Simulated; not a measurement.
Reactions of `[CH3][Ge]([F])([F])[Cl]`.

Isolated molecules relaxed with PBE0-D4/def2-TZVP; ΔE leaves out vibrations. CCSD(T)/CBS adds triple-zeta CCSD(T) − MP2 to the extrapolated MP2 energy (def2 sets, frozen cores). This one scheme is used for every species. DFT in def2-TZVPP. For As, Br, Ge outer-core shells are correlated without core-valence functions, which leaves a few kJ/mol of doubt a bond. Scalar relativity is left out up to krypton. One conformer a species, not always the lowest. Close contacts that the SMILES don't draw, and that count in the energies: Br···B 2.28 Å in `BC(C)Br`; Cl···B 2.13 Å in `BC(C)Cl`.

| reaction | CCSD(T)/CBS(def2) (eV) |
| --- | --- |
| `[CH3][Ge]([F])([F])[Cl]` + `OC(O)(Cl)Cl` → `[CH3][Ge]([OH])([F])[Cl]` + `OC(F)(Cl)Cl` | 0.31 |
| `[CH3][Ge]([F])([F])[Cl]` + `C[O][Ge][OH]` → `C[O][Ge][O]C` + `[F][GeH]([F])[Cl]` | ? |
| `[CH3][Ge]([F])([F])[Cl]` + `BC(C)Br` → `[CH3][Ge]([F])([F])[Br]` + `BC(C)Cl` | ? |
| `[CH3][Ge]([F])([F])[Cl]` + `OBC[SiH3]` → `[CH3][Ge]([F])([F])[SiH3]` + `OBCCl` | 1.35 |
| `[CH3][Ge]([F])([F])[Cl]` + SiH₄ → `[CH3][Ge]([F])([F])[SiH3]` + HCl | 0.67 |
| `[CH3][Ge]([F])([F])[Cl]` + CH₄ → `[CH3][Ge]([CH3])([F])[F]` + HCl | 0.79 |
| `[CH3][Ge]([F])([F])[Cl]` + `O[AsH][SiH3]` → `CO[AsH][SiH3]` + `[F][GeH]([F])[Cl]` | 1.14 |

(1) Fill in the missing values. (An estimate is asked.)

Largest T1 diagnostic: 0.015, for `C[O][Ge][OH]`.

## Answers

(1) The calculation gave: `[CH3][Ge]([F])([F])[Cl]` + `C[O][Ge][OH]` → `C[O][Ge][O]C` + `[F][GeH]([F])[Cl]`: +1.19 eV; `[CH3][Ge]([F])([F])[Cl]` + `BC(C)Br` → `[CH3][Ge]([F])([F])[Br]` + `BC(C)Cl`: +0.16 eV.

Wall-clock times of runs on species here (2 to 11 atoms): PBE0-D4/def2-TZVPP single point (19 runs), 0.2 to 12 s each on 2 to 4 threads; PBE0-D4/def2-TZVP vibrational analysis (16 runs), 1.5 s to 13 min each on 2 to 4 threads, plus one NVIDIA H100 GPU for one of the runs. They ran on various AMD EPYC, Arm Neoverse and Intel Xeon processors (where recorded). Some hosts and some GPUs were shared, and the program was a development build.
